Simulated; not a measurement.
## C4H5F3: which of these isomers lies lowest?

2 of its isomers, all singlets with charge 0: A = `FC1CC(F)(F)C1`; B = `FC1CCC1(F)F`.

Shapes, held fixed at every level: PBE0-D4/def2-TZVP. Programs: an electronic-structure code.

A:

```xyz
12

F     1.4735   -1.6949   -0.1380
C     0.9427   -0.4415   -0.3033
C    -0.4752   -0.4005   -0.8919
C    -0.8110    0.6228    0.1872
F    -0.7418    1.8988   -0.2763
F    -2.0026    0.4977    0.8064
C     0.4310    0.2302    0.9795
H     1.6653    0.1610   -0.8563
H    -0.9901   -1.3417   -0.6948
H    -0.6099   -0.0951   -1.9277
H     1.0134    1.0346    1.4245
H     0.1816   -0.5263    1.7246
```

B:

```xyz
12

F    -1.6798    0.5481    1.0589
C    -0.5336    0.8529    0.3724
C    -0.4750    0.1362   -0.9858
C     0.3941   -0.9803   -0.3559
C     0.6401   -0.0411    0.8185
F     1.8116    0.6353    0.6952
F     0.5921   -0.5498    2.0571
H    -0.3661    1.9305    0.4159
H    -1.4477   -0.1588   -1.3753
H     0.0578    0.7225   -1.7341
H    -0.1989   -1.8389   -0.0420
H     1.2823   -1.3118   -0.8908
```

Electronic energies in kJ/mol, without zero-point or thermal terms.

**Question.** From chemical knowledge, estimate the order of stability.

**Answer.** A < B in rising energy, over a span of 16 kJ/mol, by CCSD(T)/CBS estimate. All levels agree on that. The B − A difference spans +16.2 to +16.9 kJ/mol over the levels. The CBS estimate extrapolates MP2 from def2-TZVPP and def2-QZVPP and adds CCSD(T) − MP2 in the triple-zeta set, cores frozen.

```csv
level,kind,B − A
HF/def2-TZVPP,Hartree–Fock,+16.7
PBE-D4/def2-TZVPP,GGA,+16.7
B3LYP-D4/def2-TZVPP,global hybrid,+16.2
wB97M-V/def2-TZVPP,range-separated hybrid,+16.8
wB97X-V/def2-TZVPP,range-separated hybrid,+16.5
MP2/def2-SVP,perturbation theory,+16.5
MP2/def2-TZVPP,perturbation theory,+16.9
CCSD(T)/CBS estimate,coupled cluster or CI,+16.2
```

Run times: 16 timed runs behind this (inputs of 12 atoms) needed 3.3 s to 6.3 min of wall time each (median 13 s), on 4 threads of Intel Xeon Platinum 8259CL. Of these: PBE-D4/def2-TZVPP single point (2 runs), 3.3 to 3.7 s each; wB97X-V/def2-TZVPP single point (2 runs), 9.5 to 10 s each; MP2/def2-QZVPP single point (2 runs), 36 to 38 s each; CCSD(T)/def2-TZVPP single point (2 runs), 5.8 to 6.3 min each. The times give a sense of scale, and aren't a controlled comparison. The hosts were shared, so the times are rough. The program was a development build.
